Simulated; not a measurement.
The same molecule with X = O, S, Se, Te. PBE0-D4/def2-TZVP geometries, multiplicity 1. Each molecule was computed in one conformer, which needn't be the lowest.

Elements past krypton have def2 core potentials. Scalar relativity is left out up to krypton.

```json
{"X": "S", "molecule": "`FC(F)(F)S`", "mean X–C bond length / Å": "1.805", "mean X–H bond length / Å": "1.343", "zero-point energy (PBE0-D4/def2-TZVP) / kJ/mol": "62.0", "LUMO energy (PBE0/def2-TZVPP) / eV": "-0.37", "size of the dipole moment (B3LYP/def2-TZVPP) / D": "1.47"}
{"X": "Se", "molecule": "`FC(F)(F)[SeH]`", "mean X–C bond length / Å": "1.960", "mean X–H bond length / Å": "1.468", "zero-point energy (PBE0-D4/def2-TZVP) / kJ/mol": "57.8", "LUMO energy (PBE0/def2-TZVPP) / eV": "-0.82", "size of the dipole moment (B3LYP/def2-TZVPP) / D": "1.38"}
{"X": "Te", "molecule": "`FC(F)(F)[TeH]`", "mean X–C bond length / Å": "2.174", "mean X–H bond length / Å": "1.656", "zero-point energy (PBE0-D4/def2-TZVP) / kJ/mol": "53.7", "LUMO energy (PBE0/def2-TZVPP) / eV": "-1.58", "size of the dipole moment (B3LYP/def2-TZVPP) / D": "1.64"}
```

Problem. Give the row for X = O, `OC(F)(F)F`. (An estimate is asked.)

Solution. Computed: 
```json
{"X": "O", "molecule": "`OC(F)(F)F`", "mean X–C bond length / Å": "1.341", "mean X–H bond length / Å": "0.964", "zero-point energy (PBE0-D4/def2-TZVP) / kJ/mol": "76.6", "LUMO energy (PBE0/def2-TZVPP) / eV": "0.70", "size of the dipole moment (B3LYP/def2-TZVPP) / D": "1.98"}
```

From O to Te the mean X–C bond length rises at each step, by 0.833 Å in all; the mean X–H bond length rises at each step, by 0.692 Å in all; the zero-point energy (PBE0-D4/def2-TZVP) falls at each step, by 22.9 kJ/mol in all; the LUMO energy (PBE0/def2-TZVPP) falls at each step, by 2.28 eV in all. Bonds lengthen as the atom grows down the group. Dipoles are sizes alone, and their direction can turn along the series.

B3LYP here is the variant with VWN-RPA as its local correlation; programs differ in this.

Positive LUMOs are unbound, so they and the gaps depend on the basis.

Wall-clock times of runs on species here (6 atoms): PBE0-D4/def2-TZVPP single point (4 runs), 0.9 to 6.5 s each; PBE0-D4/def2-TZVP relaxation (4 runs), 9 to 16 s each; PBE0-D4/def2-TZVP vibrational analysis (4 runs), 35 to 60 s each. They ran on 2 to 4 threads of Arm Neoverse V2 (where recorded). Some hosts were shared with other jobs. The program was a development build.
